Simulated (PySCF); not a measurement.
Predicted microwave data (PBE0/pcSseg-1 in PySCF (dipole) on a GFN2-xTB geometry, gas phase) for one isomer of C8H13PS:

- Rotational constants: A = 1786, B = 742.1, C = 594.1 MHz
- Dipole components: |μa| = 0.56 D, |μb| = 1.28 D, |μc| = 0.00 D
- Inertial defect: -113.25 u·Å²
- κ: -0.75

Question: Which candidate fits, each taken in the one conformer that was computed?
A. `[CH:1]#[C:2][CH2:3][P@:4](=[S:5])([CH2:6][CH3:7])[CH:8]1[CH2:9][CH2:10]1` with C2–C3–P4–S5 177°, C3–P4–C6–C7 67°, C3–P4–C8–C9 -157°
B. `[CH3:1][CH:2]([CH3:3])[CH2:4][PH:5][c:6]1[cH:7][cH:8][cH:9][s:10]1` with C1–C2–C4–P5 67°, C2–C4–P5–C6 -178°, C4–P5–C6–C7 -116°
C. `Cc1cpc(C(C)(C)C)s1`
D. `[CH3:1][C:2]([CH3:3])([CH3:4])[PH:5][c:6]1[cH:7][cH:8][cH:9][s:10]1` with C2–P5–C6–C7 -92°
E. `[CH2:1]=[CH:2][C:3]1=[CH:4][CH2:5][P:6]([CH2:7][S:8][CH3:9])[CH2:10]1` with C1–C2–C3–C4 177°, C5–P6–C7–S8 163°, P6–C7–S8–C9 64°, C3–C4–C5–P6 -13°, C4–C5–P6–C7 -81°, C5–P6–C10–C3 -16°, C2–C3–C10–P6 -169°
F. `[CH3:1][C:2]([CH3:3])([CH3:4])[PH:5][c:6]1[cH:7][cH:8][s:9][cH:10]1` with C2–P5–C6–C7 89°

Answer: C. It is Cc1cpc(C(C)(C)C)s1, an asymmetric top. The candidates at the same level (rigid rotor, commonest isotopes):

| SMILES | A (MHz) | B (MHz) | C (MHz) | μa (D) | μb (D) | μc (D) | Δ (u·Å²) | point group | rotor |
| --- | --- | --- | --- | --- | --- | --- | --- | --- | --- |
| CC(C)(C)Pc1ccsc1 | 2145 | 551.9 | 541.1 | 0.26 | 0.25 | 1.18 | -217.53 | C1 | near-prolate asymmetric top |
| Cc1cpc(C(C)(C)C)s1 | 1786 | 742.1 | 594.1 | 0.56 | 1.28 | 0.00 | -113.25 | near Cs | asymmetric top |
| C=CC1=CCP(CSC)C1 | 1543 | 624.9 | 506.2 | 0.40 | 1.23 | 0.23 | -137.80 | C1 | asymmetric top |
| CC(C)CPc1cccs1 | 2495 | 485.1 | 439.7 | 0.06 | 0.56 | 1.32 | -95.20 | C1 | near-prolate asymmetric top |
| C#CC[P@](=S)(CC)C1CC1 | 1105 | 882.7 | 655.9 | 2.50 | 2.42 | 1.98 | -259.36 | C1 | asymmetric top |
| CC(C)(C)Pc1cccs1 | 1979 | 624.3 | 591.4 | 0.02 | 0.20 | 1.34 | -210.33 | C1 | near-prolate asymmetric top |

`CC(C)CPc1cccs1` has A 40 % too high; `CC(C)(C)Pc1cccs1` has B 16 % too low; `C=CC1=CCP(CSC)C1` has B 16 % too low; `CC(C)(C)Pc1ccsc1` has B 26 % too low; `C#CC[P@](=S)(CC)C1CC1` has A 38 % too low. No structure here is proved a minimum.

Run times: 6 timed runs behind this (PBE0/pcSseg-1 NMR shielding; inputs of 23 atoms) took 60 s to 3.4 min of wall time each (median 78 s), on one thread of Arm Neoverse N1 or Arm Neoverse V1 (where recorded). Some hosts were shared with other jobs, which can slow a run.
